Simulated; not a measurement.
Reaction (ligand exchange at the Al–C bond): `[CH3][Al]([OH])[CH2]F` + `O=C/C=C\O` → `[CH3][Al-]1([OH])[O]C=CC=[O+]1` + fluoromethane

Program: an electronic-structure code. Geometries: PBE0-D4/def2-TZVP. ΔE: electronic, gas phase. CCSD(T)/CBS is the MP2 limit (def2-TZVPP, def2-QZVPP) plus CCSD(T) − MP2 in def2-TZVPP, frozen cores. This one scheme is used for every species. DFT in def2-TZVPP. B3LYP here is the variant with VWN-RPA as its local correlation; programs differ in this. One conformer a species, not always the lowest.

```
             level  ΔE (kJ/mol)  difference from CCSD(T)/CBS
            PBE-D4       -252.2                         27.1
         r2SCAN-D4       -279.1                          0.2
           PBE0-D4       -270.6                          8.7
          B3LYP-D4       -278.8                          0.5
           ωB97X-V       -276.9                          2.4
           ωB97M-V       -275.0                          4.3
            B2PLYP       -276.1                          3.2
               PBE       -245.2                         34.1
            r2SCAN       -276.9                          2.4
              PBE0       -264.3                         15.0
             B3LYP       -267.9                         11.4
     HF/def2-TZVPP       -313.2                        -33.9
    MP2/def2-TZVPP       -281.2                         -1.9
SCS-MP2/def2-TZVPP       -283.2                         -3.9
   CCSD/def2-TZVPP       -284.7                         -5.4
CCSD(T)/def2-TZVPP       -280.1                         -0.8
     HF/def2-QZVPP       -315.3                        -36.0
    MP2/def2-QZVPP       -281.5                         -2.2
SCS-MP2/def2-QZVPP       -283.6                         -4.3
      HF/CBS(def2)       -315.6                        -36.3
     MP2/CBS(def2)       -280.4                         -1.1
    CCSD/CBS(def2)       -283.9                         -4.6
       CCSD(T)/CBS       -279.3                            0
```

Largest T1 diagnostic among the species: 0.018.

The D4 term adds −10.9 kJ/mol with B3LYP and −6.3 kJ/mol with PBE0; it sums over pairs of atoms, weighted by their polarisabilities, and B3LYP, whose exchange is more repulsive, gets the larger term. In def2-TZVPP, CCSD(T) changes the Hartree–Fock value by +33.1 kJ/mol (the triples alone add +4.6 kJ/mol) and MP2 changes it by +32.0 kJ/mol.

CCSD(T)/CBS has its own doubt, a few kJ/mol and more with outer-core shells, so smaller differences from it don't rank the levels.

Wall-clock times of runs on species here (5 to 15 atoms): PBE-D4/def2-TZVPP single point (4 runs), 0.7 to 14 s each on 2 to 4 threads, plus one NVIDIA H100 GPU for one of the runs; B97M-V/def2-TZVPP single point (3 runs), 2.6 to 15 s each on 2 threads, plus one NVIDIA H100 GPU for one of the runs; CCSD(T)/def2-QZVPP single point, 16 s on 2 threads; PBE0-D4/def2-TZVP vibrational analysis (3 runs), 7.5 s to 3.4 min each on 2 threads, plus one NVIDIA H100 GPU for one of the runs. They ran on AMD EPYC 7R13 or Intel Xeon Platinum 8259CL (where recorded). Some hosts and some GPUs were shared, and the program was a development build.
